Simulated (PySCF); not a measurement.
Isomers of C3H11FSi2, one GFN2-xTB conformer each. Single-point energies are computed at PBE0/pcSseg-1 (PySCF, gas phase, no added dispersion term), electronic only.

Problem. Rank them by PBE0/pcSseg-1 energy, lowest first (kJ/mol).
A. `[CH3:1][SiH:2]([CH3:3])[CH2:4][SiH2:5][F:6]` with C1–Si2–C4–Si5 52°, Si2–C4–Si5–F6 53°
B. `[CH3:1][SiH2:2][CH2:3][C@@H:4]([F:5])[SiH3:6]` with C1–Si2–C3–C4 -77°, Si2–C3–C4–F5 54°
C. `[CH3:1][CH2:2][Si@H:3]([F:4])[SiH2:5][CH3:6]` with C1–C2–Si3–F4 -179°, C2–Si3–Si5–C6 173°
D. `[F:1][CH2:2][CH2:3][CH:4]([SiH3:5])[SiH3:6]` with F1–C2–C3–C4 75°, C2–C3–C4–Si5 -57°
E. `[F:1][CH2:2][C@@H:3]([SiH3:4])[CH2:5][SiH3:6]` with F1–C2–C3–Si4 167°, C2–C3–C5–Si6 59°
F. `[CH3:1][SiH2:2][C@H:3]([F:4])[CH2:5][SiH3:6]` with C1–Si2–C3–F4 61°, Si2–C3–C5–Si6 177°

Solution. A (0.0), C (57.5), B (260.5), F (261.2), D (285.4), E (294.2).

As drawn, the lowest has an Si–F bond, which the highest lacks. Neighbours about 10 kJ/mol apart or less (C[SiH2]C[C@@H](F)[SiH3] and C[SiH2][C@H](F)C[SiH3]; FCCC([SiH3])[SiH3] and FC[C@@H]([SiH3])C[SiH3]) can change places with a better method, another conformer or zero-point energy. GFN2-xTB itself gives, in the same order: 0.0, 14.7, 168.5, 167.7, 151.0, 145.6. Both levels put the same isomer lowest; measured from each level's own lowest isomer, the values differ by up to 148.6 kJ/mol (FC[C@@H]([SiH3])C[SiH3]: 145.6 against 294.2).

Problem. Which frontier levels, dipoles and rotational constants go with these structures?

Solution. 
```tsv
SMILES	HOMO (eV, PBE0/pcSseg-1)	LUMO (eV)	dipole (D)	A, B, C (MHz)
C[SiH](C)C[SiH2]F	-8.55	0.40	1.53	2947, 1363, 1229
CC[Si@H](F)[SiH2]C	-8.00	-0.30	1.54	3013, 1308, 988.7
C[SiH2]C[C@@H](F)[SiH3]	-7.85	0.55	1.24	4753, 1026, 917.6
C[SiH2][C@H](F)C[SiH3]	-7.80	0.70	1.71	4366, 1012, 975.8
FCCC([SiH3])[SiH3]	-8.25	0.49	2.04	3170, 1379, 1031
FC[C@@H]([SiH3])C[SiH3]	-8.07	0.49	1.83	3204, 1309, 982.6
```

Run times: 6 timed runs behind this (PBE0/pcSseg-1 NMR shielding; inputs of 17 atoms) took 22 to 79 s of wall time each (median 36 s), on one thread of various Arm Neoverse and Intel Xeon processors. The hosts were shared with other jobs.
